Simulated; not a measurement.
Gas-phase electronic energies from the program, PBE0-D4/def2-TZVP geometries. CCSD(T)/CBS is the MP2 limit (def2-TZVPP, def2-QZVPP) plus CCSD(T) − MP2 in def2-TZVPP, frozen cores. This one scheme is used for every species. Functionals use def2-TZVPP. One conformer a species, not always the lowest.

Consider the substitution at a C–O bond: `CC(=O)OBF` + `CCC(C)(C)O` → `CCC(C)(C)OC(C)=O` + `OBF`.

| species | r2SCAN-D4 energy (Eh) |
| --- | --- |
| `CC(=O)OBF` | -353.85141 |
| `CCC(C)(C)O` | -272.93505 |
| `CCC(C)(C)OC(C)=O` | -425.58101 |
| `OBF` | -201.22178 |

Q: Work out ΔE.

A: ΔE = (-425.58101) + (-201.22178) − (-353.85141) − (-272.93505) = -0.01633 Eh = -42.9 kJ/mol. CCSD(T)/CBS gives -41.4 kJ/mol.

Largest T1 diagnostic among the species: 0.015.

The D4 term adds −8.0 kJ/mol with B3LYP and −5.2 kJ/mol with PBE0; it sums over pairs of atoms, weighted by their polarisabilities, and B3LYP, whose exchange is more repulsive, gets the larger term. In def2-TZVPP, CCSD(T) changes the Hartree–Fock value by −14.2 kJ/mol (the triples alone add −3.3 kJ/mol) and MP2 changes it by −17.1 kJ/mol.

B3LYP here is the variant with VWN-RPA as its local correlation; programs differ in this.

Wall times of runs on species here (5 to 23 atoms): PBE0-D4/def2-TZVPP single point (4 runs), 1.6 to 23 s each on 2 to 5 threads, plus one NVIDIA H100 GPU for 2 of the runs; CCSD(T)/def2-QZVPP single point, 80 s on 2 threads. They ran on AMD EPYC 7R13 or Arm Neoverse V2 (where recorded). Some hosts and some GPUs were shared, so the times are rough. The program was a development build.
